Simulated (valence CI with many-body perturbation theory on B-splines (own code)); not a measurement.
## Ds⁹⁶⁺: electric-dipole lines

Level of theory: configuration interaction combined with many-body perturbation theory (CI+MBPT): four valence electrons over a frozen Dirac-Fock core [Ne], a basis of 11 s, 11 p, 10 d, 8 f, 5 g, 2 h functions for each j, with the one-electron correlation potential Σ1, the two-electron term Σ2, the three-electron term Σ3, Breit, model QED; selected CI, second order for the rest, scaled by the run's own slope (own B-spline code, finite nucleus).

No measured spectrum was set against this ion. As an estimate, large intervals hold to a few tenths of a per cent, small ones and those within an open d or f shell to about a per cent. Among the levels kept, up to 720 cm⁻¹ of a level comes from second order outside the variational space, and about a tenth of that is noise between levels of different J, which matters for small intervals.

Lines 51 to 100 of 530 in falling wavelength, among levels below 702.63 Ry, chosen from the strongest by gf and those to the six lowest levels. Wavelengths and rates use the calculated energies. Electric multipoles are in the length gauge, E1 and E2 with the static RPA response of the core. Weak lines are less certain than strong ones. Lines between different terms over intervals too small for the method are left out, as are lines whose strength nearly cancels. The highest levels of a list are the least certain.

Levels are named by their leading jj configuration (3d3/2^4 stands for four electrons in 3d with j = 3/2), which in mixed levels can hold well under half, so a name can repeat and another be missing. Letters in brackets count levels of one name in rising energy.

| λ vac (nm) | Upper | Lower | A (s⁻¹) | log gf | Branch % |
| --- | --- | --- | --- | --- | --- |
| 1.484 | (3p1/2^2 3d5/2^2) J=4 | (3s 3p1/2 3d3/2 3d5/2) J=3 [c] | 5.16e+11 | -0.81 | 9.7 |
| 1.456 | (3s 3p1/2 3d5/2^2) J=3 [b] | (3s 3p1/2 3p3/2 3d5/2) J=2 [d] | 1.76e+12 | -0.41 | 20.8 |
| 1.440 | (3s 3p1/2 3d3/2 3d5/2) J=4 [c] | (3s 3p1/2 3p3/2 3d3/2) J=3 [c] | 8.85e+11 | -0.61 | 8.4 |
| 1.436 | (3s 3p1/2 3d5/2^2) J=4 [a] | (3s 3p1/2 3p3/2 3d5/2) J=3 [b] | 3.52e+11 | -1.01 | 5.8 |
| 1.436 | (3s 3p1/2^2 3d5/2) J=3 | (3s^2 3p1/2 3d3/2) J=2 | 6.89e+10 | -1.83 | 2.5 |
| 1.431 | (3s 3p1/2 3d5/2^2) J=5 | (3s 3p1/2 3p3/2 3d5/2) J=4 [c] | 1.55e+12 | -0.28 | 30.4 |
| 1.431 | (3s 3p1/2 3d5/2^2) J=3 [a] | (3s 3p1/2 3p3/2 3d5/2) J=2 [c] | 5.77e+11 | -0.91 | 9.8 |
| 1.430 | (3s 3p1/2 3d3/2 3d5/2) J=3 [b] | (3s 3p1/2 3p3/2 3d3/2) J=3 [b] | 4.65e+11 | -1.00 | 5.6 |
| 1.428 | (3s 3p1/2 3d5/2^2) J=4 [b] | (3s 3p1/2 3p3/2 3d5/2) J=3 [d] | 1.97e+12 | -0.27 | 32.9 |
| 1.424 | (3s^2 3d5/2^2) J=2 | (3s^2 3p3/2 3d5/2) J=1 | 1.56e+12 | -0.63 | 24.6 |
| 1.424 | (3s 3p1/2 3d5/2^2) J=3 [b] | (3s 3p1/2 3p3/2 3d5/2) J=3 [d] | 9.68e+11 | -0.69 | 11.5 |
| 1.423 | (3s 3p3/2^2 3d5/2) J=1 [a] | (3s 3p3/2^3) J=2 | 1.67e+12 | -0.82 | 2.1 |
| 1.421 | (3s^2 3d5/2^2) J=4 | (3s^2 3p3/2 3d5/2) J=3 | 4.16e+12 | 0.05 | 71.5 |
| 1.419 | (3s 3p3/2^2 3d5/2) J=3 [a] | (3s 3p3/2^3) J=2 | 9.88e+11 | -0.68 | 1.5 |
| 1.419 | (3s 3p1/2 3d3/2 3d5/2) J=4 [c] | (3s 3p1/2 3p3/2 3d3/2) J=3 [b] | 1.14e+12 | -0.51 | 10.9 |
| 1.419 | (3s 3p1/2 3p3/2 3d5/2) J=2 [b] | (3s 3p1/2 3p3/2^2) J=2 [b] | 8.37e+11 | -0.90 | 3.8 |
| 1.419 | (3s 3p1/2 3d5/2^2) J=3 [b] | (3s 3p1/2 3p3/2 3d5/2) J=2 [c] | 1.40e+12 | -0.53 | 16.6 |
| 1.414 | (3p1/2^2 3d5/2^2) J=2 | (3p1/2^2 3p3/2 3d5/2) J=1 | 9.36e+11 | -0.85 | 15.7 |
| 1.411 | (3s 3p1/2 3d5/2^2) J=2 [b] | (3s 3p1/2 3p3/2 3d5/2) J=1 [c] | 8.71e+11 | -0.89 | 11.4 |
| 1.410 | (3s 3p1/2 3d3/2 3d5/2) J=1 [b] | (3s 3p1/2 3p3/2 3d3/2) J=1 [b] | 1.01e+12 | -1.05 | 17.1 |
| 1.409 | (3p1/2^2 3d3/2 3d5/2) J=4 | (3p1/2^2 3p3/2 3d3/2) J=3 | 1.72e+12 | -0.34 | 55.0 |
| 1.409 | (3s 3p1/2 3d5/2^2) J=4 [a] | (3s 3p1/2 3p3/2 3d5/2) J=3 [a] | 3.31e+12 | -0.05 | 54.8 |
| 1.408 | (3s 3p1/2 3d5/2^2) J=1 [a] | (3s 3p1/2 3p3/2 3d5/2) J=1 [c] | 1.04e+12 | -1.03 | 13.2 |
| 1.408 | (3p1/2^2 3d5/2^2) J=4 | (3p1/2^2 3p3/2 3d5/2) J=3 | 2.26e+12 | -0.22 | 42.4 |
| 1.407 | (3s 3p1/2 3d3/2 3d5/2) J=2 [d] | (3s 3p1/2 3p3/2 3d3/2) J=1 [d] | 1.34e+12 | -0.70 | 0.6 |
| 1.407 | (3s^2 3d3/2 3d5/2) J=3 | (3s^2 3p3/2 3d3/2) J=2 | 2.72e+12 | -0.25 | 1.2 |
| 1.406 | (3s 3p1/2 3p3/2 3d5/2) J=3 [c] | (3s 3p1/2 3p3/2^2) J=2 [b] | 5.93e+11 | -0.91 | 0.9 |
| 1.406 | (3s^2 3p3/2 3d5/2) J=2 | (3s^2 3p3/2^2) J=2 | 1.92e+12 | -0.55 | 80.3 |
| 1.405 | (3s 3p1/2 3d5/2^2) J=2 [a] | (3s 3p1/2 3p3/2 3d5/2) J=1 [a] | 8.64e+11 | -0.89 | 13.8 |
| 1.404 | (3s 3p1/2 3d5/2^2) J=5 | (3s 3p1/2 3p3/2 3d5/2) J=4 [b] | 1.97e+12 | -0.19 | 38.5 |
| 1.402 | (3s 3p1/2 3d3/2 3d5/2) J=3 [a] | (3s 3p1/2 3p3/2 3d3/2) J=3 [a] | 4.67e+11 | -1.02 | 12.3 |
| 1.401 | (3p1/2^2 3d3/2 3d5/2) J=3 | (3p1/2^2 3p3/2 3d3/2) J=2 | 1.13e+12 | -0.63 | 37.8 |
| 1.400 | (3s 3p1/2 3d3/2 3d5/2) J=3 [b] | (3s 3p1/2 3p3/2 3d3/2) J=2 [c] | 1.25e+12 | -0.59 | 15.0 |
| 1.399 | (3s 3p3/2^2 3d5/2) J=1 [b] | (3s 3p3/2^3) J=1 | 3.39e+12 | -0.53 | 1.6 |
| 1.396 | (3s^2 3p1/2 3d5/2) J=2 | (3s^2 3p1/2 3p3/2) J=2 | 3.58e+11 | -1.28 | 11.4 |
| 1.394 | (3p1/2^2 3p3/2 3d5/2) J=2 | (3s 3p1/2 3p3/2 3d3/2) J=2 [b] | 1.27e+12 | -0.73 | 4.3 |
| 1.394 | (3s 3p1/2^2 3d5/2) J=2 | (3s^2 3p1/2 3d3/2) J=2 | 4.50e+09 | -3.18 | 0.2 |
| 1.393 | (3s 3p1/2 3p3/2 3d5/2) J=3 [b] | (3s 3p1/2 3p3/2^2) J=3 | 2.01e+12 | -0.39 | 13.0 |
| 1.392 | (3s^2 3d5/2^2) J=2 | (3s^2 3p3/2 3d5/2) J=3 | 7.89e+11 | -0.94 | 12.4 |
| 1.392 | (3s 3p1/2 3d3/2 3d5/2) J=3 [d] | (3s 3p1/2 3p3/2 3d3/2) J=2 [e] | 1.51e+12 | -0.51 | 0.8 |
| 1.391 | (3s 3p1/2 3p3/2 3d5/2) J=2 [a] | (3s 3p1/2 3p3/2^2) J=2 [a] | 1.87e+12 | -0.57 | 11.6 |
| 1.390 | (3s 3p1/2 3d3/2 3d5/2) J=3 [c] | (3s 3p1/2 3p3/2 3d3/2) J=2 [d] | 2.78e+12 | -0.25 | 1.9 |
| 1.389 | (3s 3p1/2 3d3/2 3d5/2) J=4 [a] | (3s 3p1/2 3p3/2 3d3/2) J=3 [a] | 1.15e+12 | -0.52 | 7.8 |
| 1.388 | (3s^2 3p1/2 3d5/2) J=3 | (3s^2 3p1/2 3p3/2) J=2 | 2.67e+12 | -0.27 | 100.0 |
| 1.387 | (3s 3p1/2^2 3d5/2) J=2 | (3s 3p1/2^2 3p3/2) J=1 | 1.81e+12 | -0.58 | 62.3 |
| 1.385 | (3p1/2^2 3d3/2 3d5/2) J=2 | (3p1/2^2 3p3/2 3d3/2) J=1 | 1.35e+12 | -0.71 | 43.0 |
| 1.385 | (3s^2 3d3/2 3d5/2) J=2 | (3s^2 3p3/2 3d3/2) J=2 | 1.12e+12 | -0.79 | 0.5 |
| 1.385 | (3s 3p1/2 3d5/2^2) J=1 [b] | (3s 3p1/2 3p3/2 3d5/2) J=2 [d] | 1.92e+12 | -0.78 | 24.0 |
| 1.385 | (3s 3p1/2 3d5/2^2) J=4 [b] | (3s 3p1/2 3p3/2 3d5/2) J=4 [c] | 1.08e+12 | -0.55 | 18.1 |
| 1.383 | (3s 3p1/2 3d3/2 3d5/2) J=1 [c] | (3s^2 3d3/2^2) J=0 [a] | 1.06e+12 | -1.04 | 0.4 |

Timing: the calculation behind this took 84 s of wall time on one thread of Intel Xeon 6975P-C (Granite Rapids). The host was shared, so the time is rough.
